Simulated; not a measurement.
Species: the hafnium ion Hf2+. Configuration: [Xe] 4f14 5d2. Calculated with a radial shooting solver on a logarithmic mesh with Libxc functionals: scalar-relativistic Kohn-Sham, exchange-only PBE, spin-polarised, spherical densities, finite nucleus; open shells are filled with parallel spins first (spin-orbit coupling, left out, can overturn this in heavy ions); Fermi nuclear charge, rms radius 5.347 fm.

Normalised radial functions P(r) = r R(r), r in bohr:

| r | 5s down |
|---|---|
| 0.0008136 | 0.0499 |
| 0.001284 | 0.0708 |
| 0.002009 | 0.0975 |
| 0.00317 | 0.1301 |
| 0.005001 | 0.1625 |
| 0.007828 | 0.1800 |
| 0.01235 | 0.1559 |
| 0.01949 | 0.0543 |
| 0.03074 | -0.1286 |
| 0.04812 | -0.2773 |
| 0.07592 | -0.1508 |
| 0.1198 | 0.2791 |
| 0.1875 | 0.3188 |
| 0.2958 | -0.3999 |
| 0.4667 | -0.3932 |
| 0.7363 | 0.7459 |
| 1.152 | 1.0613 |
| 1.818 | 0.4343 |
| 2.869 | 0.0564 |
| 4.49 | 0.0017 |
| 7.085 | 0.0000 |

5s down: eigenvalue -80.398 eV, 4 radial nodes at r = 0.0227, 0.0904, 0.235, 0.554 bohr, <r> = 1.13 bohr, 90 % of the charge inside 1.63 bohr.

Timing: the run behind this needed 0.3 s of wall time on one thread of Arm Neoverse V2. The host was shared with other jobs.
